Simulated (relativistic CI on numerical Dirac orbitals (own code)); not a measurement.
**Th⁵⁰⁺: q coefficients and field-shift factors**

These numbers are calculated, not measured: Dirac-Coulomb-Breit CI, separate exchange-only KLI orbitals for each configuration, derivatives by finite differences, unscaled Slater integrals, QED left out (own radial code, finite nucleus).

Configurations in the expansion (outside the closed core [Ar] 3d10 4s2): 4p6 4d4, 4p6 4d3 4f, 4p5 4d5, 4p6 4d2 4f2, 4p6 4d2 5s2. Levels of other configurations are missing.

With x = (α/α₀)² − 1 an excitation energy changes as ω = ω₀ + qx; K = 2q/ω₀ is the relative enhancement. Terms are leading LS components, so labels can repeat. The field-shift factor is F = δν/δ⟨r²⟩ for the transition from the lowest level.

Lowest level 4p6 4d4 3P_0.

| Level | ω₀ (cm⁻¹) | q (cm⁻¹) | F (GHz/fm²) |
| --- | --- | --- | --- |
| 4p6 4d4 5D_1 | 376488 | 429100 | 27.6 |
| 4p6 4d4 3F_4 | 434387 | 426500 | 28.4 |
| 4p6 4d4 5D_2 | 446162 | 436900 | 29.1 |
| 4p6 4d4 3F_3 | 460256 | 433700 | 29.2 |
| 4p6 4d4 5D_0 | 791512 | 857100 | 55.7 |
| 4p6 4d4 5D_2 | 791651 | 849200 | 55.3 |
| 4p6 4d4 3H_4 | 808967 | 857100 | 56 |
| 4p6 4d4 5D_3 | 815009 | 858300 | 56.2 |
| 4p6 4d4 3H_5 | 835708 | 852900 | 56.2 |
| 4p6 4d4 1I_6 | 852282 | 852100 | 56.5 |
| 4p6 4d4 3D_1 | 853647 | 861500 | 57 |
| 4p6 4d4 3F_3 | 867308 | 851900 | 56.7 |
| 4p6 4d4 3G_4 | 874273 | 856500 | 57.1 |

At this charge energies of transitions that change n are usually good to better than 1 %, and those within a shell (Δn = 0) to a few per cent.

Which transition from the lowest level has the largest |K|?

4p6 4d4 5D_1 at 376488 cm⁻¹, K = 2.28.
